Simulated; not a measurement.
Calculated with an electronic-structure code (gas phase, PBE0-D4/def2-TZVP geometries, no zero-point term in ΔE). CCSD(T)/CBS is the MP2 limit (def2-TZVPP, def2-QZVPP) plus CCSD(T) − MP2 in def2-TZVPP, frozen cores. This one scheme is used for every species. Elements past krypton have def2 core potentials. For W outer-core shells are correlated without core-valence functions, which leaves a few kJ/mol of doubt a bond. Each species was taken in one conformer, which may not be the lowest.

`CO[SiH]` + `[O]=[W]([OH])([F])=[S]` → `C[O][W](=[O])([F])=[S]` + `O[SiH]`  (substitution at a C–O bond)

```
       level  ΔE (kcal/mol)
 HF/def2-SVP           -3.4
HF/CBS(def2)           -2.2
```

(1) What does CCSD(T)/CBS give? (Best estimate.)

Largest T1 diagnostic among the species: 0.023, so the coupled-cluster value is less sure than usual.

Answers

(1) The program gave: -2.5 kcal/mol. The listed levels differ from it by -0.9, 0.3 kcal/mol.

At CCSD(T), def2-SVP lies −1.4 kcal/mol from the extrapolated value and def2-TZVPP −0.3 kcal/mol. Leaving LDA and LC-ωPBE aside and taking each functional with its dispersion term where it has one, the values, not all of them listed here, spread over 1.0 kcal/mol, from B2PLYP to revPBE-D4.

CCSD(T)/CBS has its own doubt, a few kJ/mol and more with outer-core shells, so smaller differences from it don't rank the levels.

Wall times of runs on species here (4 to 9 atoms): revPBE-D4/def2-TZVPP single point (4 runs), 0.3 to 3.4 s each; CCSD(T)/def2-TZVPP single point (4 runs), 1 s to 11 min each. They ran on 2 to 4 threads of Arm Neoverse V1 or Arm Neoverse V2 (where recorded). Some hosts were shared, so the times are rough. The program was a development build.
